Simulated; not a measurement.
Valence configurations of Db I (all share [Rn]). All-electron calculation, Dirac Kohn-Sham, PBEsol, spin-unpolarised, spherical densities, finite nucleus; open shells fill j = l - 1/2 first; Fermi nuclear charge, rms radius 5.96 fm (estimated from 0.836 A^(1/3) + 0.57 fm). Program: a radial shooting solver on a logarithmic mesh with Libxc functionals. Energies are relative to 5f14 6d3 7s2; eigenvalues in eV.

[
 {"valence": "5f14 6d3 7s2", "E (eV)": "0.000", "e(5f5/2)": "-24.050", "e(5f7/2)": "-20.720", "e(6d3/2)": "-3.250", "e(6d5/2)": "-", "e(7p1/2)": "-"},
 {"valence": "5f14 6d2 7s2 7p1", "E (eV)": "1.700", "e(5f5/2)": "-26.659", "e(5f7/2)": "-23.323", "e(6d3/2)": "-4.962", "e(6d5/2)": "-", "e(7p1/2)": "-2.803"},
 {"valence": "5f14 6d3 7s1.5 7p0.5", "E (eV)": "2.095", "e(5f5/2)": "-24.658", "e(5f7/2)": "-21.327", "e(6d3/2)": "-3.734", "e(6d5/2)": "-", "e(7p1/2)": "-2.293"},
 {"valence": "5f14 6d4 7s1", "E (eV)": "3.012", "e(5f5/2)": "-22.920", "e(5f7/2)": "-19.592", "e(6d3/2)": "-2.664", "e(6d5/2)": "-", "e(7p1/2)": "-"},
 {"valence": "5f14 6d3 7s1 7p1", "E (eV)": "4.228", "e(5f5/2)": "-25.243", "e(5f7/2)": "-21.912", "e(6d3/2)": "-4.194", "e(6d5/2)": "-", "e(7p1/2)": "-2.577"},
 {"valence": "5f13.5 6d3.5 7s2", "E (eV)": "9.232", "e(5f5/2)": "-26.545", "e(5f7/2)": "-23.155", "e(6d3/2)": "-3.694", "e(6d5/2)": "-", "e(7p1/2)": "-"},
 {"valence": "5f13 6d4 7s2", "E (eV)": "19.464", "e(5f5/2)": "-29.052", "e(5f7/2)": "-25.603", "e(6d3/2)": "-4.133", "e(6d5/2)": "-", "e(7p1/2)": "-"},
 {"valence": "5f13 6d4 7s1 7p1", "E (eV)": "23.922", "e(5f5/2)": "-30.254", "e(5f7/2)": "-26.804", "e(6d3/2)": "-5.120", "e(6d5/2)": "-", "e(7p1/2)": "-2.643"},
 {"valence": "5f12.5 6d4.5 7s2", "E (eV)": "31.401", "e(5f5/2)": "-31.791", "e(5f7/2)": "-28.282", "e(6d3/2)": "-4.687", "e(6d5/2)": "-3.287", "e(7p1/2)": "-"},
 {"valence": "5f12 6d5 7s2", "E (eV)": "44.461", "e(5f5/2)": "-34.535", "e(5f7/2)": "-30.966", "e(6d3/2)": "-5.230", "e(6d5/2)": "-3.719", "e(7p1/2)": "-"}
]

NIST lists [Rn] 5f14 6d3 7s2 as the ground configuration; this level of theory agrees among the configurations tried. The energies are those of spherical spin-averaged densities, not of single terms.

Time and hardware: 10 timed runs behind this took 0.21 to 0.23 s of wall time each (median 0.23 s), on one thread (processor not recorded).
